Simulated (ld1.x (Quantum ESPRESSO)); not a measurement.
# S (Z = 16) PAW: all-electron and pseudo phase curves

- Element: sulfur (S)
- Generator: ld1.x (Quantum ESPRESSO) 7.5
- Type: PAW
- Functional: LDA (PZ)
- Relativity: scalar-relativistic
- Frozen core: [Ne]
- Valence charge: 6
- Reference configuration: 3s2 3p4
- Partial waves: 3s (bound): rcut 1.45, rcutus 1.75 bohr; 3s channel at 4.05 Ry: rcut 1.45, rcutus 1.75 bohr; 3p (bound): rcut 0.90, rcutus 1.15 bohr; 3p channel at 0.05 Ry: rcut 0.90, rcutus 1.15 bohr; 3d channel at 0.45 Ry: rcut 1.35, rcutus 1.65 bohr; 3d channel at 1.2 Ry: rcut 1.35, rcutus 1.65 bohr
- Local potential: all-electron potential smoothed inside 1.65 bohr (lloc = -1)
- Core correction: Bessel-smoothed model core inside 1.00 bohr
- Augmentation charge: PSQ, inside the norm-conserving radii

The phase is arctan(r·u′/u) with u = r·R(r), unwrapped; energies in Ry, scanned from -3 to 5 Ry. A pole is an energy at which the radial function vanishes at the test radius. The pseudo phase is shifted by a multiple of π to meet the all-electron one at the reference energy, and phase errors are pseudo minus all-electron; the curves can meet again beyond the range given. Levels narrower than the energy grid can be missing from the lists of poles.

```
channel  radius (bohr)  reference energy (Ry)  poles, all-electron  poles, pseudo  unbroken range about the reference energy with phases within 0.05 rad  phase error 1 Ry above the reference energy (rad)
      s           1.91                  -1.27                 0.86           0.86                                                        the whole range                                             -0.000
      p           1.91                  -0.52                 2.02           2.02                                                        the whole range                                             -0.000
      d           1.91                   0.45                 3.23           3.23                                                        the whole range                                             -0.000
```

Note: ghost state, extra bound levels that the all-electron valence spectrum of the same l lacks: p at -157.8 eV. A true bound ghost makes a file unfit for plane-wave use.

Phases in the d channel:

| E (Ry) | all-electron | pseudo |
| --- | --- | --- |
| -3.00 | 1.276 | 1.276 |
| -2.76 | 1.265 | 1.265 |
| -2.52 | 1.252 | 1.252 |
| -2.28 | 1.237 | 1.237 |
| -2.04 | 1.220 | 1.220 |
| -1.80 | 1.200 | 1.200 |
| -1.56 | 1.177 | 1.177 |
| -1.32 | 1.149 | 1.149 |
| -1.08 | 1.115 | 1.115 |
| -0.84 | 1.073 | 1.073 |
| -0.60 | 1.020 | 1.020 |
| -0.36 | 0.950 | 0.950 |
| -0.12 | 0.853 | 0.853 |
| 0.12 | 0.715 | 0.715 |
| 0.36 | 0.511 | 0.511 |
| 0.60 | 0.210 | 0.210 |
| 0.84 | -0.183 | -0.183 |
| 1.08 | -0.576 | -0.576 |
| 1.32 | -0.879 | -0.879 |
| 1.56 | -1.085 | -1.085 |
| 1.80 | -1.225 | -1.225 |
| 2.04 | -1.324 | -1.324 |
| 2.28 | -1.397 | -1.397 |
| 2.52 | -1.454 | -1.454 |
| 2.76 | -1.500 | -1.500 |
| 3.00 | -1.539 | -1.539 |
| 3.24 | -1.573 | -1.572 |
| 3.48 | -1.602 | -1.602 |
| 3.72 | -1.630 | -1.630 |
| 3.96 | -1.656 | -1.656 |
| 4.20 | -1.682 | -1.681 |
| 4.44 | -1.708 | -1.706 |
| 4.68 | -1.734 | -1.732 |
| 4.92 | -1.762 | -1.759 |

Timing: the run behind this took 2.8 s of wall time on one thread (processor not recorded).
